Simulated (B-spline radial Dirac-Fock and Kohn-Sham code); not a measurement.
# Binding energies of Th⁺ at several levels of theory

System: thorium as Th⁺, [Rn] 6d1 7s2.

The density-functional columns are spherical, spin-unpolarised Dirac-Kohn-Sham results without Breit or QED terms: −ε is minus the orbital energy of the initial state and ΔSCF the difference of two total energies. The reference in the last column comes from Dirac-Fock (average of configuration) total-energy differences with a finite nucleus, the Breit interaction including its frequency dependence, and self-energy and vacuum-polarisation corrections. All numbers are from a radial finite-basis atomic code, in eV; a selection of levels is shown. For the 1s level of heavy atoms much of the gap between ΔSCF and the reference is the Breit and QED part, -681.2 eV here; for other levels the error of the functional can be larger.

```csv
level,PBE −ε,PBE ΔSCF,LDA −ε,LDA ΔSCF,Dirac-Fock
1s,109671.7,110417.9,109590.5,110333.8,109659.3
2s,20322.7,20465.2,20309.6,20452.4,20494.8
2p1/2,19600.7,19787.3,19594.2,19780.9,19709.7
2p3/2,16168.2,16314.9,16165.2,16312.2,16317.2
3s,5098.2,5142.0,5094.6,5138.6,5208.6
3p1/2,4766.1,4813.7,4764.5,4812.2,4854.8
3p3/2,3980.0,4021.1,3979.4,4020.6,4070.7
3d3/2,3443.1,3492.8,3443.2,3493.0,3510.1
3d5/2,3281.7,3329.2,3281.9,3329.5,3351.5
4s,1287.1,1307.3,1285.3,1305.5,1353.3
4p1/2,1137.7,1158.0,1136.8,1157.2,1194.6
4p3/2,935.1,953.7,934.2,952.8,990.7
4d3/2,694.2,712.9,694.0,712.7,736.0
4d5/2,656.7,674.9,656.5,674.7,698.3
4f5/2,340.7,359.5,341.1,359.8,361.8
4f7/2,331.2,349.7,331.5,350.0,352.6
5s,289.1,299.7,289.2,299.9,315.4
5p1/2,232.1,242.4,232.4,242.7,252.7
5p3/2,185.7,195.1,185.6,195.1,206.4
5d3/2,102.0,110.6,102.1,110.7,111.3
5d5/2,95.17,103.5,95.27,103.7,104.4
6s,52.98,58.70,53.28,59.03,61.77
6p1/2,36.48,41.77,36.75,42.07,41.37
6p3/2,28.53,33.38,28.69,33.57,33.07
6d,9.50,13.15,9.67,13.34,12.24
7s,10.07,12.88,10.27,13.13,11.32
```

Q: Order the estimates of the K (1s) level by their distance from the Dirac-Fock value, nearest first.
A. PBE ΔSCF
B. LDA ΔSCF
C. LDA −ε
D. PBE −ε

A: D (12.4 eV), C (68.9 eV), B (674.4 eV), A (758.6 eV).

An eigenvalue near the reference for a deep level is a cancellation of errors: it lacks relaxation, carries self-interaction and omits Breit and QED terms.

Values without a named source are computed, but for edge energies of neutral atoms, which are taken from tables.
